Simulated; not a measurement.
Values are calculated unless marked as measured or tabulated.
Species: Pm IV. Configuration: [Kr] 4d10 4f5 5s1 5p6 (not the ground configuration).

Code: a radial shooting solver on a logarithmic mesh with Libxc functionals. Model: scalar-relativistic Kohn-Sham, PBE, spin-polarised, spherical densities, finite nucleus; open shells are filled with parallel spins first (spin-orbit coupling, left out, can overturn this in heavy ions); Fermi nuclear charge, rms radius 4.962 fm.

Energy parts (eV):
| part | energy |
|---|---|
| total | -272584.85 |
| kinetic | 290705.08 |
| electron-nucleus | -661216.41 |
| Hartree | 104132.98 |
| exchange-correlation | -6206.49 |

Orbitals (lengths in bohr, moments of r in powers of bohr):
orbital,occ.,eigenvalue (eV),<r^4>,<1/r>
1s up,1,-45045.46,1.417e-06,67.42
1s down,1,-45045.37,1.417e-06,67.42
2s up,1,-7346.716,0.0002295,15.59
2s down,1,-7346.640,0.0002295,15.59
2p up,3,-6564.199,0.0001696,14.67
2p down,3,-6564.127,0.0001696,14.67
3s up,1,-1623.579,0.009093,5.693
3s down,1,-1622.003,0.009067,5.698
3p up,3,-1377.810,0.009508,5.373
3p down,3,-1376.239,0.009475,5.378
3d up,5,-1040.728,0.007727,5.100
3d down,5,-1039.505,0.007688,5.104
4s up,1,-346.1131,0.2296,2.385
4s down,1,-342.0368,0.2289,2.385
4p up,3,-265.5257,0.3017,2.195
4p down,3,-261.4160,0.3006,2.197
4d up,5,-151.6787,0.4944,1.922
4d down,5,-147.4809,0.4938,1.924
4f up,5,-30.6406,3.698,1.355
4f down,0,-26.6134,4.781,1.330
5s up,1,-69.8001,7.183,0.9397
5s down,0,-66.3790,7.708,0.9229
5p up,3,-49.6100,12.85,0.8087
5p down,3,-46.8614,14.21,0.7871

The highest occupied level is 4f up at -30.641 eV. The configuration is held as typed, so some empty levels lie below it. Summed over all electrons, <r^2> = 36.64 bohr^2, which gives a Langevin (diamagnetic) susceptibility term of -29 x 10^-6 cm^3/mol. Spin moment in Bohr magnetons: 6.

Run time: the calculation behind this took 0.32 s on one thread (processor not recorded).
